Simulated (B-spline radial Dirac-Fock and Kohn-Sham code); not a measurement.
Md⁶⁺: photoemission with 1420 eV photons

System: the Md⁶⁺ ion, [Rn] 5f9.

These are calculated numbers from a radial B-spline solver; the model is the independent-particle Dirac-Slater model, thresholds from Dirac-Fock. The asymmetry parameter β is from the dipole term alone. Kinetic energies are from the vacuum level. Open shells are spread statistically over j, without multiplet splitting.

The last column is dσ/dΩ = σ/(4π) · [1 + β P₂(cos θ)] at θ = 90° from the polarisation vector of linearly polarised light.

```
  subshell  electrons  binding (eV)  kinetic (eV)  σ (kb)      β  dσ/dΩ (kb/sr)
N4 (4d3/2)          4        1212.3         207.7     179  -0.15           15.3
N5 (4d5/2)          6        1142.0         278.0     289   0.31           19.5
N6 (4f5/2)          6         720.5         699.5     541   0.70           27.9
N7 (4f7/2)          8         701.5         718.5       ?      ?              ?
   O1 (5s)          2         576.3         843.7    12.2   1.19          0.395
O2 (5p1/2)          2         489.7         930.3    9.23   0.85          0.422
O3 (5p3/2)          4         386.8        1033.2    44.6   1.00           1.78
O4 (5d3/2)          4         257.5        1162.5    48.4   0.79           2.33
O5 (5d5/2)          6         241.9        1178.1    73.3   1.17           2.43
O6 (5f5/2)       3.86         99.06        1320.9    39.3   1.02           1.54
O7 (5f7/2)       5.14         96.44        1323.6    49.9   1.04           1.90
   P1 (6s)          2         154.2        1265.8    3.21   1.31         0.0886
P2 (6p1/2)          2         123.3        1296.7    2.29   1.09         0.0827
P3 (6p3/2)          4         102.0        1318.0    9.17   1.12          0.320
```

Problem. What are σ and β for N7 (4f7/2)?

Solution. σ = 694 kb, the largest of all subshells and 35 % of the total, and β = 0.75, which gives dσ/dΩ = 34.5 kb/sr.

Run: 6.4 s of CPU time on 1 thread of Neoverse-V1 (shared host), peak memory 0.44 GiB.
